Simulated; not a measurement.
Rg I, 111 electrons, occupied as [Hg] 5f14 6p5.75 6d10 7s1.25 (fractional occupations, a model configuration). All-electron calculation, scalar-relativistic Kohn-Sham, exchange-only r2SCAN, spin-polarised, spherical densities, finite nucleus; open shells are filled with parallel spins first (spin-orbit coupling, left out, can overturn this in heavy ions); meta-GGA in the generalised Kohn-Sham scheme; Fermi nuclear charge, rms radius 6.05 fm (estimated from 0.836 A^(1/3) + 0.57 fm). Program: a radial shooting solver on a logarithmic mesh with Libxc functionals.

Unscreened Slater integrals over Kohn-Sham orbitals (cm^-1). They are taken over the spin-up orbitals.

integral,value
"F0(6d,6d)",108270
"F2(6d,6d)",56076
"F4(6d,6d)",37056
"F0(6d,7s)",87798
"G2(6d,7s)",31123
"F0(6d,6p)",127430
"F2(6d,6p)",60538
"G1(6d,6p)",67106
"G3(6d,6p)",42034
"F0(7s,7s)",77623
"F0(7s,6p)",95679
"G1(7s,6p)",10321
"F0(6p,6p)",164060
"F2(6p,6p)",89704

Derived for the open shells (J is the average intra-shell exchange parameter used in DFT+U). 6p: J = F2/5 = 17940 cm^-1.

Timing: the calculation behind this took 0.29 s of wall time on one thread (processor not recorded).
